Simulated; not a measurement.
Gas-phase electronic energies from the program, PBE0-D4/def2-TZVP geometries. CCSD(T)/CBS is the MP2 limit (def2-TZVPP, def2-QZVPP) plus CCSD(T) − MP2 in def2-TZVPP, frozen cores. Functionals use def2-TZVPP. One conformer a species, not always the lowest. Close contacts that the SMILES don't draw, and that count in the energies: H···B 1.31 Å in `B[Si](B)(C)[SiH3]`.

Consider the cleavage of the B–Si bond: `B[Si](B)(C)[SiH3]` + `FC([SiH3])S` → `BSC(F)[SiH3]` + `B[SiH](C)[SiH3]`.

```tsv
level	ΔE (kJ/mol)
B97M-V	-51.8
r2SCANh-D4	-52.2
B2PLYP	-89.4
HF/def2-QZVPP	-205.4
```

Q: What does CCSD(T)/CBS give? (Estimate.)

A: the program gave: -75.8 kJ/mol. The listed levels differ from it by 24.0, 23.6, -13.6, -129.6 kJ/mol.

Q: What do rigid-rotor, harmonic-oscillator terms from PBE0-D4/def2-TZVP frequencies (298.15 K, 1 bar) make of the CCSD(T)/CBS value? (Estimate.)

A: Computed: ΔZPE = -6.1 kJ/mol, ΔH = -79.4 kJ/mol, ΔS = 31 J/(mol·K), ΔG = -88.5 kJ/mol. Modes under 50 cm⁻¹ make the entropy rough.

Largest T1 diagnostic among the species: 0.014.

From r2SCAN to r2SCAN0 (25 % exact exchange), in def2-TZVPP and without D4, ΔE moves by −10.5 kJ/mol. The D4 term adds +7.8 kJ/mol with B3LYP and +3.7 kJ/mol with PBE0; it sums over pairs of atoms, weighted by their polarisabilities, and B3LYP, whose exchange is more repulsive, gets the larger term. At CCSD(T), def2-SVP lies −21.7 kJ/mol from the extrapolated value and def2-TZVPP −4.1 kJ/mol.

B3LYP here is the variant with VWN-RPA as its local correlation; programs differ in this.

CCSD(T)/CBS has its own doubt, a few kJ/mol and more with outer-core shells, so smaller differences from it don't rank the levels.

Wall times of runs on species here (9 to 15 atoms): PBE0-D4/def2-TZVPP single point (4 runs), 2.9 to 4.8 s each; r2SCANh-D4/def2-TZVPP single point (4 runs), 3.8 to 7 s each; PBE0-D4/def2-TZVP relaxation (4 runs), 26 to 64 s each; PBE0-D4/def2-TZVP vibrational analysis (4 runs), 2.3 to 3.2 min each. They ran on 2 to 4 threads of Arm Neoverse V1 or Arm Neoverse V2 (where recorded). Some hosts were shared, so the times are rough. The program was a development build.
